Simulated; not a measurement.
Reactions of CH$_{4}$OSeSi, SMILES `O[SiH]1C[Se]1`.

Gas-phase electronic energies from the program, PBE0-D4/def2-TZVP geometries. CBS: MP2 limit from def2 TZ/QZ plus the TZ coupled-cluster correction, frozen cores. This one scheme is used for every species, atoms too. DFT in def2-TZVPP. B3LYP here is the variant with VWN-RPA as its local correlation; programs differ in this. Open shells (•) are unrestricted, without spin–orbit coupling. Spin–orbit coupling would lower the free atoms: a little for C, O, Si; clearly for Se. For Se outer-core shells are correlated without core-valence functions, so the limit isn't a true one: a few kJ/mol of doubt a bond, and 10 to 20 or more in all where bonds break to atoms. Scalar relativity is left out up to krypton. Each species was taken in one conformer, which may not be the lowest.

| reaction | MP2/CBS(def2) (kJ/mol) | r2SCAN-D4 (kJ/mol) | B3LYP-D4 (kJ/mol) |
| --- | --- | --- | --- |
| `O[SiH]1C[Se]1` + H₂ → `C1[SiH2][Se]1` + H₂O | 77 | 80 | 76 |
| `O[SiH]1C[Se]1` + CH₄ → `C[SiH]1C[Se]1` + H₂O | 88 | 96 | 96 |
| `O[SiH]1C[Se]1` → C• + 4 H• + O• + Se• + Si• | 2934 | 2871 | 2837 |
| `O[SiH]1C[Se]1` + `CCCC#N` → `C[SiH]1C[Se]1` + `N#CCCO` | 140 | 131 | 131 |
| `O[SiH]1C[Se]1` + SiH₄ → `[SiH3][SiH]1C[Se]1` + H₂O | 83 | 84 | 86 |
| `O[SiH]1C[Se]1` + H–F → `F[SiH]1C[Se]1` + H₂O | -37 | -40 | -39 |
| `O[SiH]1C[Se]1` → `C1O[SiH2][Se]1` | 68 | 64 | 57 |
| `O[SiH]1C[Se]1` + HCl → `Cl[SiH]1C[Se]1` + H₂O | -11 | -3 | -1 |
| `O[SiH]1C[Se]1` → `[SeH]C1O[SiH2]1` | 244 | 228 | 222 |

(1) Give the CCSD(T)/CBS values in the same order. (Best estimate.)

Largest T1 diagnostic: 0.013, for `[SeH]C1O[SiH2]1`.

## Answers

(1) The program gave: 71, 88, 2870, 134, 80, -39, 61, -6, 233 kJ/mol.

Wall-clock times of runs on species here (2 to 12 atoms): PBE0-D4/def2-TZVPP single point (16 runs), 0.05 to 6 s each; r2SCAN-D4/def2-TZVPP single point (16 runs), 0.2 to 8.5 s each; PBE0-D4/def2-TZVP relaxation (16 runs), 0.15 to 43 s each; CCSD(T)/def2-TZVPP single point (16 runs), 0.1 s to 3.1 min each. They ran on 2 to 4 threads of Arm Neoverse V1 or Arm Neoverse V2 (where recorded). Some hosts were shared with other jobs. The program was a development build.
